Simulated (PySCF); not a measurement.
Two species compared at the same levels of theory.

First species: C6H6O2.
SMILES: `C=C(C#CC)OC=O`

Second species: 3-pentanone, C5H10O.
SMILES: `CCC(=O)CC`

Levels: B3LYP/def2-SVPD for dipole moment, HOMO energy, LUMO energy, HOMO–LUMO gap, static isotropic polarisability and electronic spatial extent ⟨r²⟩ about the centre of nuclear charge; TDDFT B3LYP/def2-SVPD for lowest singlet excitation; TDA B3LYP/def2-SVPD for lowest triplet excitation (Tamm–Dancoff); GFN2-xTB for rotational constant A and rotational constant C. Geometries: GFN2-xTB. Each structure is a single optimised conformer of the isolated species, non-relativistic unless stated; the electronic structure was computed with PySCF and density fitting.

Dipoles, sizes and rotational constants follow the conformer. The torsions of the flexible species, by atom-mapped SMILES:
- `[CH2:1]=[C:2]([C:3]#[C:4][CH3:5])[O:6][CH:7]=[O:8]`: C1–C2–O6–C7 -26°, C2–O6–C7–O8 -1°
- `[CH3:1][CH2:2][C:3](=[O:4])[CH2:5][CH3:6]`: C1–C2–C3–O4 12°, C2–C3–C5–C6 -167°

Problem. Which has the higher S1 energy?

Solution. The first: 5.11 eV against 4.52 eV, a difference of 0.59 eV.

Problem. Which has the higher HOMO energy?

Solution. The first: -6.81 eV against -7.00 eV, a difference of 0.19 eV.

Problem. Which of the two has the higher dipole moment, and by how much?

Solution. The first: 2.98 D against 2.80 D, a difference of 0.18 D.

Problem. Which of the two has the higher T1 energy, and by how much?

Solution. The second: 3.97 eV against 3.43 eV, a difference of 0.54 eV.

Problem. Which of the two has the higher LUMO energy, and by how much?

Solution. The second: -0.65 eV against -1.30 eV, a difference of 0.65 eV.

Problem. Which has the higher ⟨r²⟩?

Solution. The first: 1329 bohr² against 759 bohr², a difference of 570 bohr².

Problem. Which of the two has the higher rotational constant C, and by how much?

Solution. The second: 1.698 GHz against 0.838 GHz, a difference of 0.860 GHz.

Problem. Which of the two has the higher HOMO–LUMO gap, and by how much?

Solution. The second: 6.35 eV against 5.51 eV, a difference of 0.84 eV.

On the first: A dipole of 2.98 D is allowed in C1, and pure rotational transitions are dipole-allowed. In wavenumbers S1 is 41200 cm⁻¹ (1 eV = 8065.54 cm⁻¹).

On the second: No computed singlet falls in the visible range (750 to 380 nm, 1.65 to 3.26 eV); S1 lies 1.26 eV above its blue end. Point group C2 permits a dipole; with 2.80 D the species has a pure rotational spectrum.

Timing: of two timed runs behind this (TDDFT B3LYP/def2-SVPD; inputs of 14 to 16 atoms), the shorter took 24 s of wall time and the longer 28 s, on one thread (processor not recorded).
